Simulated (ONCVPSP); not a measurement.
Plane-wave convergence, ONCV potential for U (Z = 92)

uranium (U), optimised norm-conserving Vanderbilt (ONCV), made with ONCVPSP 4.0.1 (LDA (Perdew-Zunger), fully relativistic). Core [Xe] 4f14 5d10, reference 5f3 6s2 6p6 6d1 7s1 (charge +1). Waves: 6s+7s: rc 2.60 bohr, ncon 4, nbas 8, qcut 5.6 1/bohr, 2 projectors; 6p: rc 2.55 bohr, ncon 4, nbas 9, qcut 5.8 1/bohr, 2 projectors, debl 2.2 Ha; 6d: rc 2.65 bohr, ncon 3, nbas 7, qcut 3.3 1/bohr, 1 projector; 5f: rc 1.50 bohr, ncon 5, nbas 10, qcut 13.6 1/bohr, 2 projectors, debl 1.3 Ha. Local part: polynomial inside 1.05 bohr (lpopt 5, dvloc0 3 Ha). Core correction: none.

Open shells are filled in proportion to 2j + 1.

**Question.** For each optimised wave give the share of its norm inside rc, the residual kinetic energy above qcut (Ha) and the cutoffs (Ha) for errors of 10, 1, 0.1 and 0.01 mHa per electron.

**Answer.**

```csv
wave,norm inside rc,residual KE,10 mHa,1 mHa,0.1 mHa,0.01 mHa
6s,0.980,4.4e-08,6.5,9.1,11.1,12.7
7s,0.149,1.8e-07,5.8,9.1,11.3,13.1
6p j=3/2,0.856,1.4e-07,6.4,10.1,12.5,14.1
p projector 2 j=3/2,0.160,2.0e-06,7.8,11.6,13.9,15.9
6p j=1/2,0.935,1.1e-07,4.3,8.1,11.6,13.7
p projector 2 j=1/2,0.209,3.0e-06,5.0,11.1,13.9,16.2
6d j=5/2,0.434,9.6e-05,3.2,4.5,5.6,9.5
6d j=3/2,0.483,2.5e-04,3.5,4.8,6.1,21.1
5f j=7/2,0.595,3.9e-09,43.3,54.3,63.5,71.2
f projector 2 j=7/2,0.140,9.9e-09,41.2,53.4,63.9,72.8
5f j=5/2,0.620,3.5e-09,44.3,55.3,64.4,72.2
f projector 2 j=5/2,0.136,1.1e-08,41.9,54.1,64.6,73.4
```

The occupied waves need 55 Ha and 64 Ha for 1 and 0.1 mHa. Note: ghosts flagged at negative energy: s at -267.5 eV, p3/2 at -83.1 eV, d5/2 at -28.9 eV, d3/2 at -21.3 eV, p1/2 at -30.5 eV; no localised positive-energy state flagged. A true bound ghost makes a file unfit for plane-wave use. 1 of 4 tests not solved or not reliable.

Cost: the ONCVPSP run behind this needed 7.5 s (wall time) on one thread (processor not recorded).
